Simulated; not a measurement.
The indium ion In3+, configuration [Kr] 4d10 (the NIST ground configuration).

Method: Dirac Kohn-Sham, LDA (Slater exchange, VWN5 correlation), spin-unpolarised, spherical densities, finite nucleus; Fermi nuclear charge, rms radius 4.6156 fm; computed with a radial shooting solver on a logarithmic mesh with Libxc functionals.

Energy parts (hartree):
| part | energy |
|---|---|
| total | -5875.91704 |
| kinetic | 6172.22319 |
| electron-nucleus | -14213.98138 |
| Hartree | 2319.74970 |
| exchange-correlation | -153.90855 |

Orbitals (lengths in bohr, moments of r in powers of bohr; r(90%) holds 90 % of the orbital's charge):
orbital  occ.  eigenvalue (hartree)     <r^2>      <r>  r(90%)
1s1/2       2             -1019.136  0.001197  0.02974  0.0534
2s1/2       2             -153.5166   0.01945   0.1282   0.199
2p1/2       2             -143.3247   0.01447   0.1085   0.178
2p3/2       4             -135.5861   0.01578   0.1138   0.185
3s1/2       2             -30.00129    0.1394   0.3489   0.514
3p1/2       2             -25.88073    0.1343   0.3398   0.512
3p3/2       4             -24.48312    0.1430   0.3510   0.528
3d3/2       4             -17.16357    0.1237   0.3225   0.510
3d5/2       6             -16.87691    0.1263   0.3261   0.515
4s1/2       2              -5.48201    0.8138   0.8474    1.23
4p1/2       2              -4.13216    0.9262   0.8996    1.33
4p3/2       4              -3.88454    0.9901   0.9301    1.37
4d3/2       4              -1.78843     1.549    1.143    1.78
4d5/2       6              -1.75553     1.588    1.158    1.80

The highest occupied level is 4d5/2 at -47.770 eV. The density falls to 0.001 e/bohr^3 at r = 2.98 bohr. For comparison, the ionisation energy in NIST's Atomic Spectra Database is 55.45 eV (measured). In exact Kohn-Sham theory the highest level is minus the ionisation energy, but local and semilocal functionals leave it too shallow, through self-interaction and a potential that decays too fast; potentials with the right tail come closer.

Timing: the calculation behind this took 0.1 s on one thread (processor not recorded).
